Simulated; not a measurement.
Ideal-gas functions of ClFH4OSi2, SMILES `O[Si](F)([SiH3])Cl` at 800 K and 1 bar, from a frequency run at PBE0-D4/def2-TZVP.

Molar mass 130.65 g/mol, point group C1 (symmetry number 1), electronic degeneracy 1, moments of inertia 182.665, 292.26, 342.822 u Å². Harmonic wavenumbers (cm⁻¹, unscaled): 89, 108, 138, 190, 253, 269, 309, 440, 510, 524, 579, 800, 850, 902, 931, 935, 971, 2230, 2244, 2246, 3903.

Use S(trans) = R[1.5 ln M + 2.5 ln T − 1.1517]; rotational temperatures θ = 24.2544 K / I; S(rot) = R[ln(√π/σ · √(T³/θAθBθC)) + 1.5]; for each mode x = 1.438777 ν̃/T, S = R[x/(eˣ − 1) − ln(1 − e⁻ˣ)] and H = RT x/(eˣ − 1); 1 cm⁻¹ = 0.0119627 kJ/mol; R = 8.31446 J/(mol·K).

Task: By hand: the entropy, in J/(mol·K).

Result: Translation 190.1. Rotation: θ = 0.1328, 0.083, 0.0707 K, giving 130.4. Vibration, mode by mode: 23.56, 21.95, 19.92, 17.28, 14.93, 14.43, 13.31, 10.47, 9.32, 9.11, 8.34, 5.97, 5.55, 5.15, 4.94, 4.91, 4.66, 0.77, 0.75, 0.75, 0.06, in all 196.1. Electronic 0.0. Sum 516.6 J/(mol·K).

Task: By hand: H − E and G − E in kJ/mol, counted from the electronic energy.

Result: Zero-point energy ½ × 19421 × 0.0119627 = 116.2; thermal vibration 72.7; translation, rotation and pV give 4 RT = 26.6. H − E = 215.5 kJ/mol, and G − E = 215.5 − 800 × 516.6/1000 = -197.8 kJ/mol.

Vibration gives 38 % of the entropy, 65.4 J/(mol·K) of it from the modes under 150 cm⁻¹: soft modes count most, and the harmonic formula is weakest for them. The sum counts one conformer and one mirror image; others add a mixing term.

Wall times of runs on this molecule (9 atoms): PBE0-D4/def2-TZVP relaxation, 28 s; PBE0-D4/def2-TZVP vibrational analysis, 81 s. They ran on 4 threads of Intel Xeon Platinum 8488C. The hosts were shared, and the program was a development build.
